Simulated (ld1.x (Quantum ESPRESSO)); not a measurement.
# Transferability test, ultrasoft potential for thallium (Tl)

Tl (Z = 81), ultrasoft, made with ld1.x (Quantum ESPRESSO) 7.5 (PBE, fully relativistic). Core [Xe] 4f14 5d10, reference 6s1 6p0 (charge +2). Waves: 6s (bound): rcut 1.85, rcutus 2.05 bohr; 6s channel at -1.45 Ry: rcut 1.85, rcutus 2.05 bohr; 6p (bound, empty): rcut 2.10, rcutus 2.55 bohr; 6p channel at 0.4 Ry: rcut 2.10, rcutus 2.55 bohr. Local part: all-electron potential smoothed inside 2.00 bohr (lloc = -2). Core correction: none. Augmentation charge: built from norm-conserving waves at rcut, not smoothed further.

Open shells are filled in proportion to 2j + 1 (rel_dist='average').

Energies are relative to the spin-unpolarised reference configuration 6s1 6p0; without spin polarisation the order of configurations can differ from experiment.

```csv
valence configuration,charge,ΔE all-electron (eV),error AE − PS (meV)
6s2 6p1,0,-26.058,+415
6s2 6p0,+1,-20.785,+168
6s2 6p0.5,+0.5,-24.157,+291
6s1 6p2,0,-18.774,+525
6s1 6p1,+1,-12.636,+212
6s2 6p1.3,-0.3,-26.577,+475
6s0 6p3,0,-11.104,+783
```

Levels in the configuration 6s1 6p2:

```tsv
level	all-electron (eV)	pseudo (eV)
6s j=1/2	-10.743	-10.837
6p j=1/2	-4.054	-4.305
6p j=3/2	-2.856	-3.129
```

Cost: the run behind this took 3.1 s of wall time on one thread (processor not recorded).
